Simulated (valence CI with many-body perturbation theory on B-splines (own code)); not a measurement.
**Ts2+: electric-dipole lines**

Method: relativistic CI+MBPT: five valence electrons over a frozen Dirac-Fock core [Rn] 5f14 6d10, radial functions for each j: 11 s, 11 p, 10 d, 8 f, 5 g, 2 h, with the one-electron correlation potential Σ1, the two-electron term Σ2, the three-electron term Σ3, Breit, model QED; selected CI, second order for the rest (own B-spline code, finite nucleus).

No measured levels were compared; by estimate levels hold to about 250 cm⁻¹ or 0.2 % of their energy and the worst to 1 %, as in measured heavy ions of charge 2 to 7. Among the levels kept, up to 270 cm⁻¹ of a level comes from second order outside the variational space, and about a tenth of that is noise between levels of different J, which matters for small intervals. The list stops below the first excitations out of the core. The start configuration was taken from a lighter ion of the sequence.

Lines 1 to 17 of 17 in falling wavelength, among levels below 14.158 eV, chosen from the strongest by gf and those to the six lowest levels. Wavelengths and rates use the calculated energies, so an error of 200 cm⁻¹ moves a line at 22250 Å by 4.4 % and its rate by three times that or more. Electric multipoles are in the length gauge, E1 and E2 with the static RPA response of the core. Weak lines are less certain than strong ones. Lines between different terms over intervals too small for the method are left out, as are lines whose strength nearly cancels. The highest levels of a list are the least certain.

Levels are named by their leading jj configuration (3d3/2^4 stands for four electrons in 3d with j = 3/2), which in mixed levels can hold well under half, so a name can repeat and another be missing.

```
λ vac (Å)                       Upper                       Lower   A (s⁻¹)  S (a.u.) with core polarisation  S without
    22250  (7s^2 7p1/2^2 8p1/2) J=1/2  (7s^2 7p1/2^2 7d3/2) J=3/2  1.36e+06                         1.47e+01   1.55e+01
    15670  (7s^2 7p1/2 7p3/2^2) J=1/2  (7s^2 7p1/2^2 7d3/2) J=3/2  9.27e+05                         3.52e+00   3.66e+00
    14670  (7s^2 7p1/2^2 7d3/2) J=3/2  (7s^2 7p1/2 7p3/2^2) J=3/2  7.17e+02                         4.46e-03   4.13e-03
    13650  (7s^2 7p1/2^2 7d5/2) J=5/2  (7s^2 7p1/2 7p3/2^2) J=5/2  1.86e+03                         1.40e-02   1.26e-02
     9240  (7s^2 7p1/2 7p3/2^2) J=3/2     (7s^2 7p1/2^2 8s) J=1/2  1.75e+04                         2.73e-02   2.93e-02
     8131  (7s^2 7p1/2^2 7d5/2) J=5/2  (7s^2 7p1/2 7p3/2^2) J=3/2  2.48e+04                         3.95e-02   4.44e-02
     6432  (7s^2 7p1/2^2 8p3/2) J=3/2  (7s^2 7p1/2^2 7d5/2) J=5/2  5.70e+07                         2.99e+01   3.02e+01
     4756  (7s^2 7p1/2^2 8p3/2) J=3/2  (7s^2 7p1/2^2 7d3/2) J=3/2  1.23e+07                         2.61e+00   2.62e+00
     4517  (7s^2 7p1/2^2 8p1/2) J=1/2     (7s^2 7p1/2^2 8s) J=1/2  9.77e+07                         8.89e+00   9.50e+00
     4163  (7s^2 7p1/2 7p3/2^2) J=1/2     (7s^2 7p1/2^2 8s) J=1/2  3.12e+07                         2.22e+00   2.39e+00
     4061  (6f5/2 7s^2 7p1/2^2) J=5/2  (7s^2 7p1/2^2 7d5/2) J=5/2  1.22e+07                         2.41e+00   2.61e+00
     3808  (6f7/2 7s^2 7p1/2^2) J=7/2  (7s^2 7p1/2^2 7d5/2) J=5/2  2.33e+08                         5.08e+01   5.47e+01
     3322  (6f5/2 7s^2 7p1/2^2) J=5/2  (7s^2 7p1/2^2 7d3/2) J=3/2  2.87e+08                         3.12e+01   3.41e+01
     2586  (7s^2 7p1/2^2 8p3/2) J=3/2     (7s^2 7p1/2^2 8s) J=1/2  5.09e+08                         1.74e+01   1.81e+01
     1629     (7s^2 7p1/2^2 8s) J=1/2  (7s^2 7p1/2^2 7p3/2) J=3/2  1.26e+09                         5.38e+00   5.80e+00
     1265  (7s^2 7p1/2^2 7d3/2) J=3/2  (7s^2 7p1/2^2 7p3/2) J=3/2  3.31e+08                         1.32e+00   1.58e+00
     1183  (7s^2 7p1/2^2 7d5/2) J=5/2  (7s^2 7p1/2^2 7p3/2) J=3/2  2.42e+09                         1.19e+01   1.40e+01
```

Time and hardware: the run behind this took 2.8 min of wall time on one thread of Arm Neoverse V2. The host was shared with other jobs.
